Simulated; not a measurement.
`C#CN(C)[SiH2]F` and `CN[SiH2]F` differ in one atom or group.

PBE0-D4/def2-TZVP geometries, multiplicity 1. Each molecule was computed in one conformer, which needn't be the lowest.

```tsv
property	`C#CN(C)[SiH2]F`
size of the dipole moment (ωB97M-V/def2-TZVPP) / D	1.74
LUMO energy (ωB97M-V/def2-TZVPP) / eV	2.12
HOMO–LUMO gap (B3LYP/def2-TZVPP) / eV	6.62
HOMO energy (ωB97M-V/def2-TZVPP) / eV	-8.83
size of the dipole moment (PBE/def2-TZVPP) / D	1.73
HOMO–LUMO gap (PBE0/def2-TZVPP) / eV	7.08
```

What does the change do to each property? (An estimate is asked.)

The program gave:
| property | `CN[SiH2]F` | shift |
| --- | --- | --- |
| size of the dipole moment (ωB97M-V/def2-TZVPP) / D | 2.11 | 0.37 |
| LUMO energy (ωB97M-V/def2-TZVPP) / eV | 2.20 | 0.08 |
| HOMO–LUMO gap (B3LYP/def2-TZVPP) / eV | 7.54 | 0.92 |
| HOMO energy (ωB97M-V/def2-TZVPP) / eV | -9.73 | -0.90 |
| size of the dipole moment (PBE/def2-TZVPP) / D | 2.12 | 0.39 |
| HOMO–LUMO gap (PBE0/def2-TZVPP) / eV | 8.07 | 0.99 |

With PBE0 the HOMO falls by 0.73 eV and the LUMO rises by 0.26 eV, so the gap widens by about 0.99 eV. PBE moves the HOMO by -0.51 eV and ωB97M-V by -0.90 eV. Dipoles are sizes alone; their direction can turn.

B3LYP here is the variant with VWN-RPA as its local correlation; programs differ in this.

Positive LUMOs are unbound, so they and the gaps depend on the basis.

Wall times of runs on species here (10 to 12 atoms): PBE0-D4/def2-TZVPP single point (2 runs), 3.2 to 3.5 s each on 2 to 4 threads; B97M-V/def2-TZVPP single point, 9 s on 2 threads; PBE0-D4/def2-TZVP relaxation (2 runs), 39 to 42 s each on 2 to 4 threads; PBE0-D4/def2-TZVP vibrational analysis, 3.2 min on 2 threads. They ran on AMD EPYC 7R13 or Arm Neoverse V1. The hosts were shared with other jobs. The program was a development build.
